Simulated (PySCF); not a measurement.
H₆Al₂O₄, singlet, at the geometry of the source list; HF/6-31G in PySCF.

A correct input:

Input for PySCF:
```python
from pyscf import gto, scf

mol = gto.M(
    atom='''
Al    1.266300   -0.061900   -0.022200
Al   -1.271500    0.060800    0.027000
H    -0.057300    1.227500    0.023900
O     2.015800   -0.002900    1.430800
H     2.377700    0.039300    2.300900
O     1.953600    0.017400   -1.505100
H     2.259000    0.035900   -2.398000
H     0.053000   -1.223800   -0.006600
O    -1.977700   -0.035400    1.499800
H    -2.267600   -0.076500    2.397300
O    -2.010000    0.016000   -1.432300
H    -2.341300    0.003600   -2.315500
''',
    basis='6-31g',
    charge=0,
    spin=0,
    verbose=4,
)

mf = scf.RHF(mol)
mf.kernel()
mf.analyze()
```

It converges to -786.81554 Eh.

Edit:
```diff
     atom='''
-Al    1.266300   -0.061900   -0.022200
-Al   -1.271500    0.060800    0.027000
-H    -0.057300    1.227500    0.023900
-O     2.015800   -0.002900    1.430800
-H     2.377700    0.039300    2.300900
-O     1.953600    0.017400   -1.505100
-H     2.259000    0.035900   -2.398000
-H     0.053000   -1.223800   -0.006600
-O    -1.977700   -0.035400    1.499800
-H    -2.267600   -0.076500    2.397300
-O    -2.010000    0.016000   -1.432300
-H    -2.341300    0.003600   -2.315500
+Al    1.26630000   -0.06190000   -0.02220000
+Al   -1.27150000    0.06080000    0.02700000
+H    -0.05730000    1.22750000    0.02390000
+O     2.01580000   -0.00290000    1.43080000
+H     2.37770000    0.03930000    2.30090000
+H     2.37770000    0.03930000    2.30090000
+O     1.95360000    0.01740000   -1.50510000
+H     2.25900000    0.03590000   -2.39800000
+H     0.05300000   -1.22380000   -0.00660000
+O    -1.97770000   -0.03540000    1.49980000
+H    -2.26760000   -0.07650000    2.39730000
+O    -2.01000000    0.01600000   -1.43230000
+H    -2.34130000    0.00360000   -2.31550000
 ''',
```

Task: Predict the outcome of the edited job.

Result: The line of atom 5 was pasted twice. The program stops before any SCF cycle: `RuntimeError: Electron number 65 and spin 0 are not consistent`.

Edit:
```diff
     basis='6-31g',
-    charge=0,
+    charge=1,
     spin=0,
```

Task: Predict the outcome of the edited job.

Result: The charge was typed as 1. The program stops before any SCF cycle: `RuntimeError: Electron number 63 and spin 0 are not consistent`.

Edit:
```diff
     atom='''
-Al    1.266300   -0.061900   -0.022200
-Al   -1.271500    0.060800    0.027000
-H    -0.057300    1.227500    0.023900
-O     2.015800   -0.002900    1.430800
-H     2.377700    0.039300    2.300900
-O     1.953600    0.017400   -1.505100
-H     2.259000    0.035900   -2.398000
-H     0.053000   -1.223800   -0.006600
-O    -1.977700   -0.035400    1.499800
-H    -2.267600   -0.076500    2.397300
-O    -2.010000    0.016000   -1.432300
-H    -2.341300    0.003600   -2.315500
+Al    1.26630000   -0.06190000   -0.02220000
+Al   -1.27150000    0.06080000    0.02700000
+H    -0.05730000    1.22750000    0.02390000
+O     2.01580000   -0.00290000    1.43080000
+H     2.37770000    0.03930000    2.30090000
+O     1.95360000    0.01740000   -1.50510000
+H     0.05300000   -1.22380000   -0.00660000
+O    -1.97770000   -0.03540000    1.49980000
+H    -2.26760000   -0.07650000    2.39730000
+O    -2.01000000    0.01600000   -1.43230000
+H    -2.34130000    0.00360000   -2.31550000
 ''',
```

Task: Predict the outcome of the edited job.

Result: The line of atom 7 (H) was lost. The program stops before any SCF cycle: `RuntimeError: Electron number 63 and spin 0 are not consistent`.

Edit:
```diff
     atom='''
-Al    1.266300   -0.061900   -0.022200
-Al   -1.271500    0.060800    0.027000
-H    -0.057300    1.227500    0.023900
-O     2.015800   -0.002900    1.430800
-H     2.377700    0.039300    2.300900
-O     1.953600    0.017400   -1.505100
-H     2.259000    0.035900   -2.398000
-H     0.053000   -1.223800   -0.006600
-O    -1.977700   -0.035400    1.499800
-H    -2.267600   -0.076500    2.397300
-O    -2.010000    0.016000   -1.432300
-H    -2.341300    0.003600   -2.315500
+Al    1.26630000   -0.06190000   -0.02220000
+Al   -1.27150000    0.06080000    0.02700000
+H    -0.05730000    1.22750000    0.02390000
+O     2.01580000   -0.00290000    1.43080000
+Hh     2.37770000    0.03930000    2.30090000
+O     1.95360000    0.01740000   -1.50510000
+H     2.25900000    0.03590000   -2.39800000
+H     0.05300000   -1.22380000   -0.00660000
+O    -1.97770000   -0.03540000    1.49980000
+H    -2.26760000   -0.07650000    2.39730000
+O    -2.01000000    0.01600000   -1.43230000
+H    -2.34130000    0.00360000   -2.31550000
 ''',
```

Task: Predict the outcome of the edited job.

Result: The element symbol of atom 5 was typed as Hh. The program stops before any SCF cycle: `RuntimeError: Unsupported atom symbol HH`.

Edit:
```diff
     charge=0,
-    spin=0,
+    spin=1,
 )
```

Task: What happens when this is run?

Result: spin was given the multiplicity 2S+1, but PySCF reads 2S. The program stops before any SCF cycle: `RuntimeError: Electron number 64 and spin 1 are not consistent`.
